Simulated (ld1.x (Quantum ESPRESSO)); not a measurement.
## Ac ultrasoft: all-electron and pseudo phase curves

| Item | Value |
| --- | --- |
| Element | Ac |
| Generator | ld1.x (Quantum ESPRESSO) 7.5 |
| Type | ultrasoft |
| Functional | LDA (PZ) |
| Relativity | fully relativistic |
| Frozen core | [Xe] 4f14 5d10 |
| Valence charge | 11 |
| Reference configuration | 6s2 6p6 6d2 7s1 7p0 |
| Partial waves | 6s (bound): rcut 2.40, rcutus 3.00 bohr; 7s (bound): rcut 2.40, rcutus 3.00 bohr; 6p (bound): rcut 2.65, rcutus 3.15 bohr; 7p (bound, empty): rcut 2.65, rcutus 3.15 bohr; 6d (bound): rcut 3.15, rcutus 3.95 bohr; 6d channel at 2.45 Ry: rcut 3.15, rcutus 3.95 bohr; 5f channel at 0.05 Ry: rcut 3.60, rcutus 4.25 bohr |
| Local potential | all-electron potential smoothed inside 2.95 bohr (lloc = -2) |
| Core correction | a·sin(br)/r model core, default radius (core density twice the valence density) |
| Augmentation charge | PSQ, radius 2.70 bohr |

Open shells are filled in proportion to 2j + 1 (rel_dist='average').

The phase is arctan(r·u′/u) with u = r·R(r), unwrapped; energies in Ry, scanned from -5 to 5 Ry. A pole is an energy at which the radial function vanishes at the test radius. The pseudo phase is shifted by a multiple of π to meet the all-electron one at the reference energy, and phase errors are pseudo minus all-electron; the curves can meet again beyond the range given. Levels narrower than the energy grid can be missing from the lists of poles. n/a: not evaluated, since a narrow level or a reset projector energy made the automatic matching unsafe.

Task: For each channel, where are the poles, and over which energies does the pseudopotential scatter like the atom?

Result:

```csv
channel,radius (bohr),reference energy (Ry),"poles, all-electron","poles, pseudo",unbroken range about the reference energy with phases within 0.05 rad,phase error 1 Ry above the reference energy (rad)
s,4.62,-0.28,"0.26, 3.19","0.26, 3.21",n/a,n/a
p1/2,4.62,-0.11,"-1.79, 0.77, 3.85","-1.79, 0.76, 3.51",below 1.7,-0.002
p3/2,4.62,-0.08,"-1.29, 1.07, 4.34","-1.29, 1.06, 3.60",below 1.9,-0.003
d3/2,4.62,-0.16,"0.05, 2.21","0.04, 2.20",below 0.7,-0.101
d5/2,4.62,-0.14,"0.10, 2.29","0.10, 2.29",below 0.8,-0.085
f5/2,4.62,0.05,"0.08, 1.62, 4.27","0.08, 3.52",0.0 to 0.1,+2.106
f7/2,4.62,0.05,"0.11, 1.64, 4.30","0.13, 3.57",0.0 to 0.1,+2.195
```

Phases in the p3/2 channel:

```json
{"E (Ry)": "-5.00", "all-electron": "1.471", "pseudo": "1.471"}
{"E (Ry)": "-4.48", "all-electron": "1.464", "pseudo": "1.464"}
{"E (Ry)": "-3.96", "all-electron": "1.457", "pseudo": "1.457"}
{"E (Ry)": "-3.44", "all-electron": "1.448", "pseudo": "1.448"}
{"E (Ry)": "-2.92", "all-electron": "1.436", "pseudo": "1.436"}
{"E (Ry)": "-2.40", "all-electron": "1.419", "pseudo": "1.419"}
{"E (Ry)": "-1.88", "all-electron": "1.392", "pseudo": "1.392"}
{"E (Ry)": "-1.36", "all-electron": "1.178", "pseudo": "1.178"}
{"E (Ry)": "-0.84", "all-electron": "-1.821", "pseudo": "-1.822"}
{"E (Ry)": "-0.32", "all-electron": "-2.032", "pseudo": "-2.032"}
{"E (Ry)": "0.20", "all-electron": "-3.853", "pseudo": "-3.854"}
{"E (Ry)": "0.72", "all-electron": "-4.606", "pseudo": "-4.608"}
{"E (Ry)": "1.24", "all-electron": "-4.748", "pseudo": "-4.753"}
{"E (Ry)": "1.76", "all-electron": "-4.862", "pseudo": "-4.885"}
{"E (Ry)": "2.28", "all-electron": "-5.193", "pseudo": "-5.676"}
{"E (Ry)": "2.80", "all-electron": "-7.401", "pseudo": "-7.656"}
{"E (Ry)": "3.32", "all-electron": "-7.725", "pseudo": "-7.811"}
{"E (Ry)": "3.84", "all-electron": "-7.808", "pseudo": "-7.887"}
{"E (Ry)": "4.36", "all-electron": "-7.856", "pseudo": "-7.982"}
{"E (Ry)": "4.88", "all-electron": "-7.897", "pseudo": "-8.514"}
```

Timing: the run behind this took 2.6 s on one thread (processor not recorded).
